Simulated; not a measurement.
Results of a calculation; reference values are marked as such.
All-electron atom: At10+ in [Xe] 4f14 5d7.

Code: a radial shooting solver on a logarithmic mesh with Libxc functionals. Model: non-relativistic Kohn-Sham, LDA (Slater exchange, Perdew-Wang correlation), spin-unpolarised, spherical densities, point nucleus; relativity is left out, which matters for an element this heavy.

Energy parts (eV):
part                       energy
total                  -577800.76
kinetic                 577631.83
electron-nucleus      -1362304.55
Hartree                 216918.86
exchange-correlation    -10046.91

Orbitals (lengths in bohr, moments of r in powers of bohr; r(max) is where P^2 peaks; r(90%) holds 90 % of the orbital's charge):
| orbital | occ. | eigenvalue (eV) | <1/r> | r(90%) | r(max) |
|---|---|---|---|---|---|
| 1s | 2 | -85258.24 | 84.40 | 0.0316 | 0.01182 |
| 2s | 2 | -14628.54 | 19.94 | 0.114 | 0.06412 |
| 2p | 6 | -14117.84 | 19.99 | 0.102 | 0.04965 |
| 3s | 2 | -3666.755 | 7.785 | 0.273 | 0.1743 |
| 3p | 6 | -3420.843 | 7.747 | 0.265 | 0.1636 |
| 3d | 10 | -2960.301 | 7.690 | 0.239 | 0.1279 |
| 4s | 2 | -965.0517 | 3.461 | 0.580 | 0.3845 |
| 4p | 6 | -855.3410 | 3.381 | 0.589 | 0.3822 |
| 4d | 10 | -651.6941 | 3.217 | 0.606 | 0.3715 |
| 4f | 14 | -373.1538 | 2.937 | 0.638 | 0.3224 |
| 5s | 2 | -295.3747 | 1.561 | 1.21 | 0.8125 |
| 5p | 6 | -255.3523 | 1.473 | 1.28 | 0.8446 |
| 5d | 7 | -186.6049 | 1.282 | 1.47 | 0.9288 |

The highest occupied level is 5d at -186.60 eV. For comparison, the ionisation energy in NIST's Atomic Spectra Database is 192 eV (theoretical). In exact Kohn-Sham theory the highest level is minus the ionisation energy, but local and semilocal functionals leave it too shallow, through self-interaction and a potential that decays too fast; potentials with the right tail come closer. Summed over all electrons, <r^2> = 22.13 bohr^2, which gives a Langevin (diamagnetic) susceptibility term of -17.5 x 10^-6 cm^3/mol. The density falls to 0.001 e/bohr^3 at r = 2.33 bohr.

Beside tabulated values, note that spin-unpolarised runs miss the spin-polarisation part of the exchange energy of open shells.

Timing: the run behind this needed 0.12 s of wall time on one thread (processor not recorded).
